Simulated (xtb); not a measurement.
Ge(F)2(Me)(OH) (CH₄F₂GeO), SMILES [CH3][Ge]([OH])([F])[F]. All values are semi-empirical tight-binding results from xtb (GFN2-xTB unless named), good for trends rather than for accurate numbers. Coordinates come from a GFN2-xTB optimisation. This is a generated structure with no PubChem entry under its InChIKey; it may be hypothetical. The values are those of a single conformer.

For metal compounds this method's bond lengths and energies can be far off.

Computed properties:
```yaml
orbital_gap: 7.74 eV
zero_point_energy: 32.1 kcal/mol
G − E(el) at 298.15 K (modified RRHO): 11.4 kcal/mol
```
